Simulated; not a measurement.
`FC1C(F)(F)C1(F)F`. Charge 0, multiplicity 1.

```xyz
9

F     0.455   -0.491   -1.859
C     0.571   -0.445   -0.523
C     0.170    0.815    0.214
F     0.918    1.214    1.241
F    -0.301    1.840   -0.481
C    -0.678   -0.412    0.331
F    -1.861   -0.415   -0.267
F    -0.692   -1.114    1.462
H     1.418   -0.992   -0.118
```

(1) List the harmonic frequencies (cm⁻¹, unscaled) at PBE0-D4/def2-TZVP. (Estimate.)

(2) Is this a minimum?

(3) Give the ideal-gas thermochemistry at 298.15 K and 1 bar (rigid rotor, harmonic oscillator; point group Cs, symmetry number 1).

(4) Rotational constants (cm⁻¹)?

Results:

(1) The program gave: 148, 156, 209, 256, 292, 435, 442, 541, 614, 704, 803, 853, 997, 1030, 1211, 1259, 1292, 1319, 1356, 1573, 3171.

(2) Yes, all 21 modes are real.

(3) Zero-point energy 111.6 kJ/mol; H(298) − E = 132.1 kJ/mol; entropy 346.6 J/(mol·K), of which translation 169.8, rotation 117.6, vibration 59.3; G(298) − E = 28.7 kJ/mol.

(4) 0.0758, 0.07108, 0.05456.

Wall times of runs on this molecule (9 atoms): PBE0-D4/def2-TZVP relaxation, 28 s; PBE0-D4/def2-TZVP vibrational analysis, 3.2 min. They ran on 4 threads of Arm Neoverse V1. The hosts were shared, and the program was a development build.
